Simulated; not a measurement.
## Which isomer of CH5AlBFO gives these data?

These gas-phase data were calculated for one isomer of CH5AlBFO at PBE-D3(BJ)/def2-SVP (harmonic, unscaled wavenumbers; equilibrium rotational constants with average atomic masses):

| Item | Value |
| --- | --- |
| rotational constants | 8.215, 1.968, 1.646 GHz |
| all wavenumbers above 1500 cm⁻¹ | 3093, 3054, 2978, 1926, 1910 |

Candidates:

(1) `[CH3][AlH][O]BF`, a singlet
(2) `CB[O][AlH][F]`, a singlet
(3) `CB(F)[O][AlH2]`, a singlet
(4) `B[O][Al]([CH3])[F]`, a singlet

**Question.** Assign the data to one candidate and say why.

**Answer.** Candidate (3). No mode falls between 2350 and 2900 cm⁻¹, where the B–H stretch of (1), (2), (4) would stand.

The same quantities for all candidates:

```tsv
	rotational constants (GHz)	wavenumbers above 1500 cm⁻¹	E above the lowest, PBE-D3(BJ)/def2-SVP (kcal/mol)
(1)	11.36, 1.585, 1.497	3081, 3053, 2966, 2557, 1909	3.4
(2)	11.85, 1.613, 1.537	3072, 3035, 2960, 2473, 1982	0.0
(3)	8.215, 1.968, 1.646	3093, 3054, 2978, 1926, 1910	1.9
(4)	5.558, 2.629, 1.835	3091, 3071, 2979, 2535, 2450	1.9
```

Harmonic stretches to hydrogen usually lie a few per cent above observed fundamentals. Each candidate is one conformer. Programs: an electronic-structure code.

Time and hardware: 8 timed runs behind this (inputs of 10 atoms) took 31 s to 1.8 min of wall time each (median 59 s), on 2 threads of Arm Neoverse V1. Launch command: `dft run input.yaml --threads 2 --pin off --max-ram 4350MiB --events-out events.jsonl --progress --plain --runs-dir runs`. The hosts were shared with other jobs. The program was a development build.
